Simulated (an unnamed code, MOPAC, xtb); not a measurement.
Diatomic AsF+, multiplicity 2 (lowest of 2S+1 = 2, 4 at CCSD(T)/def2-TZVPP on PBE0 minima; our sources give no spin for the ground state, which may be another). No spin–orbit coupling. As is treated without relativity.

Seven points along R, fitted to fifth degree in 1/R; most abundant isotopes. Runs in def2 and cc sets follow the lowest solution found near the PBE0 minimum.

Programs: unnamed code; MOPAC for AM1, PM3, PM6 (differences of heats of formation); xtb for the GFN methods. Each number belongs to the level named beside it. The GFN methods have no spin term and hold the electronic entropy of 300 K.

```csv
level,r_e (Å),ω_e (cm⁻¹),B_e (cm⁻¹),α_e (cm⁻¹)
AM1,1.643,984,0.412,0.0018
PM3,1.629,876,0.419,0.0020
PM6,1.649,697,0.409,0.0013
GFN1-xTB,1.629,679,0.419,0.0032
GFN2-xTB,1.631,654,0.418,0.0043
SVWN5/def2-TZVPP,1.662,825,0.403,0.0025
PBE/def2-TZVPP,1.686,788,0.391,0.0025
r2SCAN/def2-TZVPP,1.663,830,0.402,0.0025
B97M-V/def2-TZVPP,1.659,833,0.404,0.0025
B3LYP/def2-TZVPP,1.671,819,0.398,0.0025
PBE0/def2-TZVPP,1.659,843,0.404,0.0024
BHLYP/def2-TZVPP,1.647,871,0.410,0.0024
CAM-B3LYP/def2-TZVPP,1.659,848,0.404,0.0024
wB97X-V/def2-TZVPP,1.658,855,0.404,0.0023
wB97M-V/def2-TZVPP,1.661,848,0.403,0.0023
B2PLYP/def2-TZVPP,1.667,824,0.400,0.0025
CCSD/def2-TZVPP,1.652,860,0.407,0.0024
CCSD/def2-QZVPP,1.646,865,0.410,0.0024
CCSD(T)/def2-TZVPP,1.660,839,0.404,0.0024
CCSD(T)/def2-QZVPP,1.655,843,0.406,0.0025
"CCSD(T)/CBS(def2-TZVPP, def2-QZVPP)",1.652,848,0.408,0.0024
```

Correlated levels freeze the inner cores; with def2 sets outer-core shells near the valence are correlated too. CBS: X⁻³ extrapolation of the correlation energy, Hartree–Fock from the larger set. The state that AM1, PM3, PM6 reach isn't checked.
